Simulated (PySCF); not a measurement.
# Nuclear repulsion and electron count by hand

System: CF2I (SMILES F[C](F)I), doublet, at a GFN2-xTB geometry (all electrons, no relativity). Level: B3LYP5/6-311G** in PySCF. Sums are taken with unrounded values, so a last digit can differ.

Coordinates (Å):

```
atom         x         y         z
----  --------  --------  --------
F1    -1.94047  -1.04247  -0.07111
C2    -1.27116   0.02973   0.32226
F3    -1.89743   1.11663  -0.10056
I4     0.79562  -0.01596  -0.00733
```

Question: Work out the nuclear repulsion energy and the numbers of alpha and beta electrons.

Answer: In atomic units each pair adds Z_i Z_j / r_ij, with r in bohr (1 bohr = 0.529177 Å).
| pair | r (Å) | r (bohr) | Z_i Z_j | term (Eh) |
|---|---|---|---|---|
| F1-C2 | 1.3238 | 2.5015 | 54 | 21.5867 |
| F1-F3 | 2.1597 | 4.0813 | 81 | 19.8467 |
| F1-I4 | 2.9230 | 5.5237 | 477 | 86.3553 |
| C2-F3 | 1.3238 | 2.5015 | 54 | 21.5867 |
| C2-I4 | 2.0934 | 3.9559 | 318 | 80.3853 |
| F3-I4 | 2.9230 | 5.5237 | 477 | 86.3553 |
The sum is 316.1159 Eh; PySCF gives 316.1159 Eh. The atomic numbers add up to 77, so at charge +0 there are 77 electrons; multiplicity 2 means 1 unpaired, so 39 alpha and 38 beta.
